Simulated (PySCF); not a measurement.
C4H5Si (SMILES [C]1=CC=C[SiH2]1), doublet, at a GFN2-xTB geometry.

PySCF was given this input:
```python
from pyscf import gto, scf, dft

mol = gto.Mole()
mol.atom = '''
    C     0.445914   -1.251631   -0.250161
    C    -0.854273   -1.187022   -0.476427
    C    -1.450411    0.135479   -0.235507
    C    -0.612098    1.093081    0.176771
    Si    1.146253    0.395681    0.320147
    H    -1.481545   -1.999804   -0.810576
    H    -2.511765    0.272484   -0.397747
    H    -0.948085    2.096591    0.381372
    H     2.077680    0.986420   -0.636471
    H     1.641373    0.365331    1.693311
'''
mol.basis = 'def2-svp'
mol.charge = 0
mol.spin = 1
mol.verbose = 4
mol.symmetry = True
mol.build()

mf = dft.UKS(mol)
mf.xc = 'blyp'
mf = mf.density_fit(auxbasis='def2-universal-jkfit')
mf.kernel()
mf.analyze()
```

Q: Give the dipole moment at the level DF-BLYP/def2-SVP (PySCF).

A: 0.95 D

Q: Predict the HOMO energy from DF-BLYP/def2-SVP.

A: -5.36 eV

Q: Predict the number of basis functions from DF-BLYP/def2-SVP.

A: 99

Q: Give the total energy at the level DF-BLYP/def2-SVP.

A: -444.5070 Eh

These values belong to the state on which the SCF converged, which isn't shown to be the lowest.
